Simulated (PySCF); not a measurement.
Isomers of C8H11Cl, from PySCF 2.14.0, PBE0-D3(BJ)/def2-SVP geometry optimisation, gas phase. One conformer each, no zero-point energy, no frequencies.

**Question.** Which is lower in electronic energy at this level?
A. `[Cl:1]/[C:2]1=[CH:3]/[CH2:4][CH2:5]/[CH:6]=[CH:7]\[CH2:8][CH2:9]1` with C2–C3–C4–C5 -19°, C3–C4–C5–C6 -57°, C4–C5–C6–C7 82°, C6–C7–C8–C9 -16°: A = 2166, B = 1055, C = 806.0 MHz, dipole 1.81 D
B. `[Cl:1][C:2]1=[C:3]=[CH:4][CH2:5][CH2:6][CH2:7][CH2:8][CH2:9]1` with C3–C4–C5–C6 -10°, C4–C5–C6–C7 -64°, C5–C6–C7–C8 113°, C6–C7–C8–C9 -78°: A = 1940, B = 1124, C = 877.2 MHz, dipole 2.25 D

**Answer.** A. That is `Cl/C1=C/CC/C=C\CC1`, 14.7 kcal/mol below the other.

| SMILES | mapped SMILES | E (Eh) | relative (kcal/mol) | relative (kJ/mol) | dipole (D) |
| --- | --- | --- | --- | --- | --- |
| Cl/C1=C/CC/C=C\CC1 | [Cl:1]/[C:2]1=[CH:3]/[CH2:4][CH2:5]/[CH:6]=[CH:7]\[CH2:8][CH2:9]1 | -770.76097 | 0.0 | 0.0 | 1.81 |
| ClC1=C=CCCCCC1 | [Cl:1][C:2]1=[C:3]=[CH:4][CH2:5][CH2:6][CH2:7][CH2:8][CH2:9]1 | -770.73756 | 14.7 | 61.5 | 2.25 |

As drawn, the higher has cumulated double bonds, which the lower lacks.

Cost: of two timed runs behind this (PBE0-D3(BJ)/def2-SVP geometry optimisation; inputs of 20 atoms), the shorter took 1.9 min of wall time and the longer 2.6 min, on one thread of Arm Neoverse V2. The hosts were shared, so the times are rough.
